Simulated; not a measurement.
Reactions of `FC[SiH2]F`.

Calculated with an electronic-structure code (gas phase, PBE0-D4/def2-TZVP geometries, no zero-point term in ΔE). CCSD(T)/CBS adds triple-zeta CCSD(T) − MP2 to the extrapolated MP2 energy (def2 sets, frozen cores). This one scheme is used for every species. Functionals use def2-TZVPP. Triplets are unrestricted, without spin–orbit coupling. def2 core potentials past Kr. For I outer-core shells are correlated without core-valence functions, which leaves a few kJ/mol of doubt a bond. One conformer a species, not always the lowest.

```
                                                 reaction  ωB97M-V (eV)  r2SCAN-D4 (eV)  CCSD(T)/CBS(def2) (eV)
                    `FC[SiH2]F` + H₂S → `FC[SiH2]S` + H–F          0.76            0.73                    0.71
                    `FC[SiH2]F` + H–F → `F[SiH2]F` + `CF`         -1.76           -1.79                   -1.77
                `FC[SiH2]F` + `NBO` → `NBO[SiH2]F` + `CF`         -1.36           -1.37                   -1.41
                               `FC[SiH2]F` → `C[SiH](F)F`         -2.89           -2.92                   -2.96
                     `FC[SiH2]F` + HI → `FC[SiH2]I` + H–F          0.51            0.49                    0.42
                      `FC[SiH2]F` + H₂ → `C[SiH2]F` + H–F         -1.42           -1.40                   -1.53
                      `FC[SiH2]F` + H₂ → `F[SiH3]` + `CF`         -0.37           -0.34                   -0.40
                            `FC[SiH2]F` → `CF` + `F[SiH]`          1.84            2.10                    1.89
`FC[SiH2]F` + `OC(F)[SiH3]` → `FCOC(F)[SiH3]` + `F[SiH3]`          0.20            0.19                    0.20
             `FC[SiH2]F` → `[CH2]` (triplet) + `F[SiH2]F`          2.28            2.01                    2.15
```

Largest T1 diagnostic: 0.015, for `F[SiH]`.

Wall-clock times of runs on species here (2 to 12 atoms): PBE0-D4/def2-TZVPP single point (18 runs), 0.05 to 4.5 s each; r2SCAN-D4/def2-TZVPP single point (18 runs), 0.2 to 6.5 s each; wB97M-V/def2-TZVPP single point (18 runs), 0.15 to 20 s each; PBE0-D4/def2-TZVP vibrational analysis (15 runs), 0.15 s to 2.2 min each. They ran on 2 to 4 threads of various AMD EPYC and Arm Neoverse processors (where recorded). Some hosts were shared, and the program was a development build.
